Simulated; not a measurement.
Reactions of `N[CH2][Al]([OH])[OH]`.

Computed with an electronic-structure code on PBE0-D4/def2-TZVP structures; ΔE is electronic, products minus reactants. CBS: MP2 limit from def2 TZ/QZ plus the TZ coupled-cluster correction, frozen cores. This one scheme is used for every species. Functionals use def2-TZVPP. B3LYP here is the variant with VWN-RPA as its local correlation; programs differ in this. One conformer a species, not always the lowest.

```csv
reaction,B3LYP-D4 (kJ/mol),HF/CBS(def2) (kJ/mol),CCSD(T)/CBS(def2) (kJ/mol)
`N[CH2][Al]([OH])[OH]` + `O[SiH](O)F` → `NCO[SiH](O)F` + `[OH][AlH][OH]`,31,19,39
`N[CH2][Al]([OH])[OH]` + `CC1B[SiH2]1` → `[OH][Al]([OH])[CH]1B[SiH2]1` + `CCN`,-87,-94,-98
`N[CH2][Al]([OH])[OH]` + `CO[SiH3]` → `[OH][Al]([OH])[O][SiH3]` + `CCN`,-233,-257,-242
`N[CH2][Al]([OH])[OH]` + H₂S → `[OH][Al]([OH])[SH]` + CH₃NH₂,-126,-141,-129
`N[CH2][Al]([OH])[OH]` + `CN[SiH3]` → `[CH3][Al]([OH])[OH]` + `NCN[SiH3]`,-52,-54,-54
`N[CH2][Al]([OH])[OH]` + `N[SiH3]` → `NCN[SiH3]` + `[OH][AlH][OH]`,30,21,34
```

Largest T1 diagnostic: 0.014, for `[OH][Al]([OH])[CH]1B[SiH2]1`.

Wall-clock times of runs on species here: PBE0-D4/def2-TZVP vibrational analysis (11 runs), 2.9 s to 4.1 min each. They ran on 2 to 4 threads of various Arm Neoverse and Intel Xeon processors (where recorded). Some shared hosts; development build.
